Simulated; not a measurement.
Values are calculated unless marked as measured or tabulated.
Mean orbital radii <r> (bohr) of the fermium ion Fm42+, [Kr] 4d10 4f12, at several levels of relativity; Dirac values are averaged over j with weights 2j + 1. Spin-unpolarised spherical Kohn-Sham, PBEsol, point nucleus unless stated (finite: rms radius 5.8852 fm), a radial shooting solver on a logarithmic mesh with Libxc functionals. A level marked "c x" has the speed of light scaled by that factor and shares open shells by 2j + 1; other Dirac levels either fill j = l - 1/2 first or share by 2j + 1.

| shell | non-rel. | scalar-rel. | scalar-rel., finite nucleus | Dirac, c x 100 | change of magnitude, last against first (%) |
|---|---|---|---|---|---|
| 1s | 0.01511 | 0.01196 | 0.01200 | 0.01511 | 0.00 |
| 2s | 0.06303 | 0.05020 | 0.05031 | 0.06303 | 0.00 |
| 2p | 0.05309 | 0.04809 | 0.04809 | 0.05309 | 0.00 |
| 3s | 0.1554 | 0.1296 | 0.1299 | 0.1554 | 0.00 |
| 3p | 0.1470 | 0.1359 | 0.1359 | 0.1470 | 0.00 |
| 3d | 0.1269 | 0.1241 | 0.1241 | 0.1269 | 0.00 |
| 4s | 0.3197 | 0.2742 | 0.2746 | 0.3197 | 0.00 |
| 4p | 0.3165 | 0.2969 | 0.2969 | 0.3165 | 0.00 |
| 4d | 0.3071 | 0.3026 | 0.3026 | 0.3071 | 0.00 |
| 4f | 0.2834 | 0.2855 | 0.2855 | 0.2834 | 0.00 |
| 5s (empty) | 0.5700 | 0.5060 | 0.5066 | 0.5700 | 0.00 |
| 5p (empty) | 0.5752 | 0.5478 | 0.5477 | 0.5752 | 0.00 |

Run times: 4 timed runs behind this took 0.13 to 0.19 s of wall time each, on one thread (processor not recorded).
